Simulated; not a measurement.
Charge is removed step by step from the 4s down level of the gold ion Au39+, starting from [Ar] 3d10 4s(up 1, down 1) 4p6 4d4. Code: a radial shooting solver on a logarithmic mesh with Libxc functionals. Model: scalar-relativistic Kohn-Sham, LDA (Slater exchange, Perdew-Wang correlation), spin-polarised, spherical densities, finite nucleus; open shells are filled with parallel spins first (spin-orbit coupling, left out, can overturn this in heavy ions); Fermi nuclear charge, rms radius 5.4371 fm. At the starting occupation the eigenvalue is -2231.4 eV. Estimate the energy to remove one whole electron from this level, the eigenvalue at the end, and how far E(n) bends from a straight line.

Answer. Delta-SCF 2259.5 eV; final eigenvalue -2290.2 eV; the deviation from the straight line is -7.360 eV at 0.5 electron removed, the largest on the grid computed. Slater's transition state (half an electron removed) gives 2260.8 eV. Integrating minus the eigenvalue over the occupation (Janak's theorem) gives 2260.8 eV. In this scalar-relativistic scheme the density is built from large components alone, so the theorem holds only approximately. The mean slope of the eigenvalue, de/dn, is 58.9 eV per electron.

Run times: 11 timed runs behind this needed 0.13 s of wall time each, on one thread (processor not recorded).
